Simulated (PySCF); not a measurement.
A survey of $^{15}$N NMR shifts

- GIAO PBE0/pcSseg-1 shieldings
- coordinates at the GFN2-xTB level
- code: PySCF
- in vacuum, equivalent nuclei averaged, one conformer, non-relativistic Hamiltonian

Shieldings were converted by a linear fit to measured shifts: $^{15}$N: δ = -148.07 − 0.921σ (rms 6.3 ppm, 71 shifts vs CH3NO2, solution or neat liquid). A few per cent of atoms miss by over 2 rms, more outside the fitted compound classes.

Problem. Give the $^{15}$N shifts of `CSc1cnn(C)n1`, `C=C(F)C[SiH2]CCC#N`.

Solution. 
```
                                         compound                             environment  δ (ppm)
[CH3:1][S:2][c:3]1[cH:4][n:5][n:6]([CH3:7])[n:8]1  N5: pyridine-type nitrogen of an azole    -53.3
[CH3:1][S:2][c:3]1[cH:4][n:5][n:6]([CH3:7])[n:8]1  N8: pyridine-type nitrogen of an azole    -75.3
[CH3:1][S:2][c:3]1[cH:4][n:5][n:6]([CH3:7])[n:8]1          N6: pyrrole-type ring nitrogen   -150.8
                               C=C(F)C[SiH2]CCC#N                        nitrile nitrogen   -120.5
```

Problem. Order these by $^{15}$N shift, lowest first.
A. C=N[C@@H](C)[Si@H](F)C#CC
B. C[C@@H](F)[C@@H]1CC[Si@H]1C#N
C. C[C@@H]1CO[C@@H]1C#N

Solution. C (-101.3 ppm, nitrile nitrogen), B (-56.6 ppm, nitrile nitrogen), A (-18.5 ppm, imine nitrogen).

Run times: 5 timed runs behind this (PBE0/pcSseg-1 NMR shielding; inputs of 14 to 19 atoms) took 13 to 88 s of wall time each (median 67 s), on one thread of Arm Neoverse N1 or Arm Neoverse V2 (where recorded). Some hosts were shared with other jobs, which can slow a run.
